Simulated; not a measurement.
Stepwise reaction of `COB(S)OC` with water, as a gas-phase model of exchange steps in deposition or etching. ΔE in kJ/mol.

Gas-phase electronic energies from the program, PBE0-D4/def2-TZVP geometries. CCSD(T)/CBS is the MP2 limit (def2-TZVPP, def2-QZVPP) plus CCSD(T) − MP2 in def2-TZVPP, frozen cores. This one scheme is used for every species. Functionals use def2-TZVPP. B3LYP here is the variant with VWN-RPA as its local correlation; programs differ in this. One conformer a species, not always the lowest.

```
step                              reaction  PBE-D4  B3LYP-D4  ωB97M-V  CCSD(T)/CBS
   1  `COB(S)OC` + H₂O → `COB(O)S` + CH₃OH     2.2       4.1      3.1          7.3
   2    `COB(O)S` + H₂O → `OB(O)S` + CH₃OH     9.7      10.8     10.3         14.1
```

(1) By hand: ΔE of the 2 steps together at CCSD(T)/CBS.

Results:

(1) (7.3) + (14.1) = 21.4 kJ/mol, or 10.7 kJ/mol a step.

In ΔE each step is higher than the one before. All are uphill at CCSD(T)/CBS. PBE-D4 differs from CCSD(T)/CBS by -5.1 to -4.4 kJ/mol a step. Isolated molecules leave out the surface, adducts and barriers. Largest T1 diagnostic: 0.012.

Wall-clock times of runs on species here: PBE0-D4/def2-TZVP vibrational analysis (3 runs), 0.8 to 88 s each. They ran on 2 threads (processor not recorded). Development build of the program.
